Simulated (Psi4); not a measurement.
F2Sn, charge -1, doublet, at a GFN2-xTB geometry (such geometries of metal compounds can be far from the true shape) (a state made from the parent by changing its charge; the spin is typed, not shown lowest) (all electrons, no relativity) (a gas-phase anion, which may not be bound at this level), atoms displaced at random by about 0.02 Å a coordinate.

Psi4 was given this input:
```
memory 2 GB

molecule mol {
-1 2
Sn    0.033443    0.029942    0.330885
F     0.894215    1.675552   -0.906182
F    -0.932642   -1.664780   -0.939090
}

set {
  basis sto-3g
  reference uks
  scf_type pk
}

optimize('b3lyp')
print_variables()
```

Problem. What does this run give for the <S^2>, number of basis functions, total energy at the end of the optimisation, nuclear repulsion energy?

Solution. 
```yaml
"<S^2>": 0.751
number_of_basis_functions: 37
total_energy_at_the_end_of_the_optimisation: -6161.9141 Eh
nuclear_repulsion_energy: 257.7505 Eh
```

A gas-phase anion may not be bound at this level; its values then depend on the basis.

These values belong to the state on which the SCF converged, which isn't shown to be the lowest.

Problem. Roughly what does it cost on one core?

Solution. around 50 core-seconds (rough).
